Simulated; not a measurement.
All-electron atom: V13+ in [He] 2s1 2p6 3s1 (not the ground configuration).

All-electron calculation, non-relativistic Kohn-Sham, PBE, spin-polarised, spherical densities, point nucleus; open shells are filled with parallel spins first. Program: a radial shooting solver on a logarithmic mesh with Libxc functionals.

Energy parts (eV):
total: -23125.251
kinetic: 23115.623
electron-nucleus: -50501.950
Hartree: 5166.651
exchange-correlation: -905.575

Orbitals (lengths in bohr, moments of r in powers of bohr):
\begin{tabular}{lrrrr}
orbital & occ. & eigenvalue (eV) & <1/r> & <r> \\ \hline
1s up & 1 & -5758.627 & 22.55 & 0.06695 \\
1s down & 1 & -5754.314 & 22.54 & 0.06697 \\
2s up & 1 & -983.9566 & 4.870 & 0.3026 \\
2s down & 0 & -975.9661 & 4.866 & 0.3029 \\
2p up & 3 & -897.3905 & 4.807 & 0.2656 \\
2p down & 3 & -890.3828 & 4.811 & 0.2655 \\
3s up & 1 & -362.0030 & 1.874 & 0.7710 \\
3s down & 0 & -354.1631 & 1.884 & 0.7691 \\
\end{tabular}

The highest occupied level is 3s up at -362.00 eV. The configuration is held as typed, so some empty levels lie below it. Virial ratio -V/T = 2.00042.

The calculation behind this took 0.06 s on one thread (processor not recorded).
